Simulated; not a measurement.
Reactions of CH5B2FO, SMILES `BCB(O)F`.

Gas-phase electronic energies from the program, PBE0-D4/def2-TZVP geometries. CBS: MP2 limit from def2 TZ/QZ plus the TZ coupled-cluster correction, frozen cores. This one scheme is used for every species, atoms too. DFT in def2-TZVPP. B3LYP here is the variant with VWN-RPA as its local correlation; programs differ in this. No spin–orbit coupling; open shells (•) take unrestricted orbitals. Spin–orbit coupling would lower the free atoms: a little for B, C, F, O. Elements past krypton have def2 core potentials. For Br, I outer-core shells are correlated without core-valence functions, so the limit isn't a true one: a few kJ/mol of doubt a bond, and 10 to 20 or more in all where bonds break to atoms. Scalar relativity is left out up to krypton. One conformer a species, not always the lowest. Close contacts that the SMILES don't draw, and that count in the energies: I···B 2.50 Å in `BCI`.

| reaction | PBE-D4 (kcal/mol) | B3LYP-D4 (kcal/mol) | CCSD(T)/def2-SVP (kcal/mol) |
| --- | --- | --- | --- |
| `BCB(O)F` + `CI` → `BCI` + `CB(O)F` | -6.8 | -5.0 | -4.2 |
| `BCB(O)F` + `OCF` → `BOCF` + `CB(O)F` | -29.1 | -31.5 | -34.0 |
| `BCB(O)F` + `B[SiH2]O` → `BO[SiH2]B` + `CB(O)F` | -30.5 | -33.4 | -36.8 |
| `BCB(O)F` + BH₃ → `BCB(B)F` + H₂O | 35.4 | 38.4 | 44.6 |
| `BCB(O)F` + H₂ → `BCBF` + H₂O | 29.4 | 29.5 | 33.5 |
| `BCB(O)F` + H₂O → `OB(O)F` + `BC` | -24.4 | -27.1 | -30.5 |
| `BCB(O)F` + HI → `BCI` + `OBF` | 6.7 | 8.2 | 12.6 |
| `BCB(O)F` + CH₃OH → `BCOC` + `OBF` | 22.5 | 21.2 | 20.8 |
| `BCB(O)F` → 2 B• + C• + F• + 5 H• + O• | 997.5 | 979.1 | 937.2 |
| `BCB(O)F` + HBr → `OB(F)Br` + `BC` | -12.7 | -13.1 | -11.9 |

Give the CCSD(T)/CBS values in the same order. (An estimate is asked.)

Computed: -6.1, -30.4, -32.0, 37.8, 28.4, -25.3, 6.4, 23.4, 974.8, -12.9 kcal/mol.

Largest T1 diagnostic: 0.014, for B•.

Wall times of runs on species here (2 to 11 atoms): CCSD(T)/def2-SVP single point (21 runs), 0.1 to 7 s each; PBE0-D4/def2-TZVPP single point (21 runs), 0.05 to 4 s each; PBE-D4/def2-TZVPP single point (21 runs), 0.1 to 3.8 s each; PBE0-D4/def2-TZVP relaxation (21 runs), 0.15 to 91 s each; CCSD(T)/def2-TZVPP single point (21 runs), 0.1 s to 9.5 min each; PBE0-D4/def2-TZVP vibrational analysis (21 runs), 0.15 s to 3.6 min each. They ran on 2 to 4 threads of various AMD EPYC, Arm Neoverse and Intel Xeon processors (where recorded). Some hosts were shared, so the times are rough. The program was a development build.
